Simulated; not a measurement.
`COB(N)OC` and `COB(Cl)OC` differ in one atom or group.

PBE0-D4/def2-TZVP geometries, multiplicity 1. Each molecule was computed in one conformer, which needn't be the lowest.

```json
{"property": "ideal-gas entropy at 298 K and 1 bar (rigid rotor, harmonic PBE0-D4/def2-TZVP) / J/(mol·K)", "`COB(N)OC`": "366"}
{"property": "HOMO–LUMO gap (PBE0/def2-TZVPP) / eV", "`COB(N)OC`": "8.25"}
{"property": "LUMO energy (PBE0/def2-TZVPP) / eV", "`COB(N)OC`": "0.93"}
{"property": "HOMO–LUMO gap (B3LYP/def2-TZVPP) / eV", "`COB(N)OC`": "7.66"}
{"property": "size of the dipole moment (ωB97M-V/def2-TZVPP) / D", "`COB(N)OC`": "1.66"}
{"property": "LUMO energy (B3LYP/def2-TZVPP) / eV", "`COB(N)OC`": "0.58"}
```

Task: What does the change do to each property? (Estimate.)

Result: the program gave:
| property | `COB(Cl)OC` | shift |
| --- | --- | --- |
| ideal-gas entropy at 298 K and 1 bar (rigid rotor, harmonic PBE0-D4/def2-TZVP) / J/(mol·K) | 371 | 5 |
| HOMO–LUMO gap (PBE0/def2-TZVPP) / eV | 9.48 | 1.23 |
| LUMO energy (PBE0/def2-TZVPP) / eV | 0.92 | -0.01 |
| HOMO–LUMO gap (B3LYP/def2-TZVPP) / eV | 8.91 | 1.25 |
| size of the dipole moment (ωB97M-V/def2-TZVPP) / D | 2.32 | 0.66 |
| LUMO energy (B3LYP/def2-TZVPP) / eV | 0.59 | 0.01 |

The zero-point energy changes by -67.0 kJ/mol with -6 modes. Dipoles are sizes alone; their direction can turn.

B3LYP here is the variant with VWN-RPA as its local correlation; programs differ in this.

Positive LUMOs are unbound, so they and the gaps depend on the basis.

Wall times of runs on species here (12 to 14 atoms): PBE0-D4/def2-TZVPP single point (2 runs), 2 to 3.8 s each; B97M-V/def2-TZVPP single point (2 runs), 6.5 to 12 s each; wB97M-V/def2-TZVPP single point (2 runs), 8 to 14 s each; PBE0-D4/def2-TZVP relaxation (2 runs), 76 s to 3.1 min each; PBE0-D4/def2-TZVP vibrational analysis (2 runs), 2.2 to 3.7 min each. They ran on 4 to 8 threads of Arm Neoverse V1 or Arm Neoverse V2. The hosts were shared, and the program was a development build.
